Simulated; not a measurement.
Reactions of C2H7MgN, SMILES `C[N](C)[MgH]`.

Isolated molecules relaxed with PBE0-D4/def2-TZVP; ΔE leaves out vibrations. CCSD(T)/CBS adds triple-zeta CCSD(T) − MP2 to the extrapolated MP2 energy (def2 sets, frozen cores). This one scheme is used for every species, atoms too. Functionals use def2-TZVPP. Open shells (•) are unrestricted, without spin–orbit coupling. Elements past krypton have def2 core potentials. For Br, Mg, Sn outer-core shells are correlated without core-valence functions, so the limit isn't a true one: a few kJ/mol of doubt a bond, and 10 to 20 or more in all where bonds break to atoms. Scalar relativity is left out up to krypton. Each species was taken in one conformer, which may not be the lowest.

```
                                                        reaction  PBE0-D4 (kcal/mol)  MP2/CBS(def2) (kcal/mol)  PBE-D4 (kcal/mol)
                  `C[N](C)[MgH]` + H₂ → `[MgH2]` + dimethylamine                 4.5                      10.2                6.2
               `C[N](C)[MgH]` + H–F → `[F][MgH]` + dimethylamine               -32.7                     -32.3              -32.4
     `C[N](C)[MgH]` + `CO[SiH2]S` → `C[O][MgH]` + `CN(C)[SiH2]S`               -10.7                     -11.3              -10.3
  `C[N](C)[MgH]` + boron trifluoride → `[F][MgH]` + `CN(C)B(F)F`               -29.8                     -30.5              -29.6
            `C[N](C)[MgH]` + `NCCN` → `C[N](C)[Mg][NH2]` + `CCN`               -28.7                     -34.2              -28.7
              `C[N](C)[MgH]` + H₂O → `[OH][MgH]` + dimethylamine               -17.9                     -18.5              -17.0
 `C[N](C)[MgH]` + `[F][Sn][Br]` → `[MgH][Br]` + `C[N](C)[Sn][F]`               -17.9                     -19.0              -16.9
                       `C[N](C)[MgH]` + H• → `C[N](C)[Mg]`• + H₂               -37.3                     -34.8              -37.8
              `C[N](C)[MgH]` + `[SiH3]`• → `C[N](C)[Mg]`• + SiH₄               -24.8                     -24.4              -24.4
`C[N](C)[MgH]` + `F[C](F)F`• → `C[N](C)[Mg]`• + trifluoromethane               -41.1                     -42.8              -40.2
```

(1) Give the CCSD(T)/CBS values in the same order. (An estimate is asked.)

Largest T1 diagnostic: 0.017, for `C[N](C)[Sn][F]`.

Results:

(1) The calculation gave: 7.6, -32.4, -10.5, -29.9, -31.9, -18.2, -18.7, -35.2, -22.4, -39.6 kcal/mol.

Wall times of runs on species here (2 to 14 atoms): PBE0-D4/def2-TZVPP single point (24 runs), 0.05 to 4.3 s each on 2 to 4 threads; PBE-D4/def2-TZVPP single point (24 runs), 0.1 to 4 s each on 2 to 4 threads; CCSD(T)/def2-TZVPP single point (24 runs), 0.1 s to 14 min each on 2 to 4 threads, plus one NVIDIA H100 GPU for one of the runs; PBE0-D4/def2-TZVP relaxation (24 runs), 0.15 to 31 s each on 2 to 4 threads, plus one NVIDIA H100 GPU for one of the runs; PBE0-D4/def2-TZVP vibrational analysis (23 runs), 0.15 s to 3.2 min each on 2 to 4 threads, plus one NVIDIA H100 GPU for one of the runs. They ran on various AMD EPYC, Arm Neoverse and Intel Xeon processors (where recorded). Some hosts and some GPUs were shared, and the program was a development build.
